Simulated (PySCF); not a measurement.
# MP2, SCS-MP2 and SOS-MP2 from spin components

System: C$_{2}$H$_{6}$N, charge -1, singlet, at a GFN2-xTB geometry (a state made from the parent by changing its charge). Level: PySCF with MP2/def2-SVPD. Sums are taken with unrounded values, so a last digit can differ.

PySCF was given this input:
```python
from pyscf import gto, scf, mp

mol = gto.Mole()
mol.atom = '''
    C     1.151260   -0.028036    0.093486
    N    -0.034819    0.231135   -0.593676
    C    -1.133800   -0.087866    0.204210
    H     1.298683   -1.117983    0.424343
    H     1.286495    0.552328    1.075359
    H     2.018235    0.223098   -0.534618
    H    -1.191461   -1.183183    0.545005
    H    -2.069329    0.116073   -0.336552
    H    -1.203649    0.487129    1.196021
'''
mol.basis = 'def2-svpd'
mol.charge = -1
mol.spin = 0
mol.verbose = 4
mol.build()

mf = scf.RHF(mol)
mf.kernel()

pt = mp.MP2(mf)
pt.kernel()
print('E(MP2) = %.10f' % pt.e_tot)
```

It gave an SCF energy of -133.485627 Eh, a same-spin correlation energy of -0.123962 Eh and an opposite-spin one of -0.394946 Eh.

Q: Work out the MP2, SCS-MP2 (6/5 and 1/3) and SOS-MP2 (1.3 and 0) correlation and total energies.

A: MP2: -0.394946 + (-0.123962) = -0.518908 Eh, total -134.004535 Eh, as the program printed. SCS-MP2: 1.2 × (-0.394946) + (-0.123962)/3 = -0.515256 Eh, total -134.000882 Eh. SOS-MP2: 1.3 × (-0.394946) = -0.513430 Eh, total -133.999056 Eh. Opposite spins carry 76 % of the MP2 correlation; same-spin pairs are already kept apart by exchange.
